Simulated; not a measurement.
(1) Predict a relaxed structure of trans-Cu(NH3)2(malonaldehydate)2 (C₆H₁₂CuN₂O₄), charge 0, doublet, at PBE-D4/def2-SVP.

Results:

(1) 
```xyz
25

C    -1.275   -1.446   -2.196
C    -2.039   -2.240   -1.312
C    -2.078   -2.053    0.088
C     1.274    1.446    2.198
C     2.039    2.240    1.314
C     2.078    2.053   -0.086
Cu    0.000    0.000    0.001
N    -1.513    1.757   -0.069
N     1.513   -1.756    0.066
O    -0.478   -0.503   -1.917
O    -1.431   -1.222    0.788
O     0.478    0.503    1.919
O     1.430    1.222   -0.786
H    -1.162    2.648    0.307
H    -2.362    1.527    0.463
H    -1.806    1.940   -1.037
H     1.158   -2.649   -0.300
H     1.819   -1.934    1.032
H     2.356   -1.528   -0.477
H    -1.396   -1.678   -3.287
H    -2.684   -3.018   -1.746
H    -2.781   -2.724    0.649
H     1.396    1.677    3.288
H     2.684    3.018    1.748
H     2.781    2.723   -0.647
```
Point group C2h (tolerance 0.1 Å). The metal has 6 neighbours: N 2.32 Å, N 2.32 Å, O 2.04 Å, O 2.04 Å, O 2.04 Å, O 2.04 Å. This is one stationary point.

Timing: the PBE-D4/def2-SVP relaxation behind this (25 atoms in its input) took 36 s on one NVIDIA H100 GPU, with 2 threads of AMD EPYC 7R13. The host and GPU were shared, so the time is rough. The program was a development build.
